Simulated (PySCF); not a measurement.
tetraarsenic (As4), singlet, geometry from GFN2-xTB; PBE/3-21G (PySCF).

This input is right and runs as meant.

The PySCF input:
```python
from pyscf import gto, scf, dft

mol = gto.Mole()
mol.atom = '''
    As   -0.988186    0.085698   -1.072950
    As    0.663388    1.292591    0.155566
    As    0.992287   -1.019895   -0.332051
    As   -0.667489   -0.358394    1.249436
'''
mol.basis = '3-21g'
mol.charge = 0
mol.spin = 0
mol.verbose = 4
mol.build()

mf = dft.RKS(mol)
mf.xc = 'pbe'
mf.kernel()
```

It converges to -8899.12758 Eh.

Edit:
```diff
 mf.xc = 'pbe'
+mf.max_cycle = 3
 mf.kernel()
```

Q: What does the program do after this edit?

A: max_cycle is too small for the SCF. The run doesn't converge: `SCF not converged.`.

Edit:
```diff
 mol.charge = 0
-mol.spin = 0
+mol.spin = 1
 mol.build()
```

Q: What happens when this is run?

A: spin was given the multiplicity 2S+1, but PySCF reads 2S. The program stops before any SCF cycle: `RuntimeError: Electron number 132 and spin 1 are not consistent`.

Edit:
```diff
 mf.xc = 'pbe'
+mf.disp = 'd3-bj'
 mf.kernel()
```

Q: What does the program do after this edit?

A: The dispersion key is misspelt. The program stops before any SCF cycle: `ValueError: Unknown dispersion version d3-bj.`.
